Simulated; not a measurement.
The cluster SiC₄. Total charge 0; quintet. Geometry r2SCAN-D4/def2-SVP; atoms count from 1.

```xyz
5

Si    1.186    0.174    2.724
C     0.486    0.071    1.116
C    -0.044   -0.006   -0.101
C    -0.554   -0.081   -1.273
C    -1.074   -0.158   -2.465
```

At PBE0-D4/def2-TZVP a singlet of charge 0 lies 3.79 eV below the quintet, each at its own geometry. The structure comes from a short search, and lower isomers may exist.

**Question.** Estimate the Mulliken populations from the PBE0/def2-TZVP orbitals of the program.

**Answer.** 
```
atom  charge (e)  spin (α − β)
 Si1        0.08          1.12
  C2        0.20          0.99
  C3       -0.23          0.47
  C4        0.32          0.38
  C5       -0.37          1.04
```
Mulliken values and Mayer orders depend strongly on the basis.

**Question.** Where does the spin sit?

**Answer.** Summed by element: Si 1.12, C 2.88, of 4 unpaired in all. Largest on single atoms: Si1 1.12, C5 1.04, C2 0.99.

**Question.** And the Mayer bond orders between bonded heavy atoms (over 0.3)?

**Answer.** Si1–C2 1.29 (1.76 Å); C2–C3 1.78 (1.33 Å); C3–C4 2.08 (1.28 Å); C4–C5 1.04 (1.30 Å).
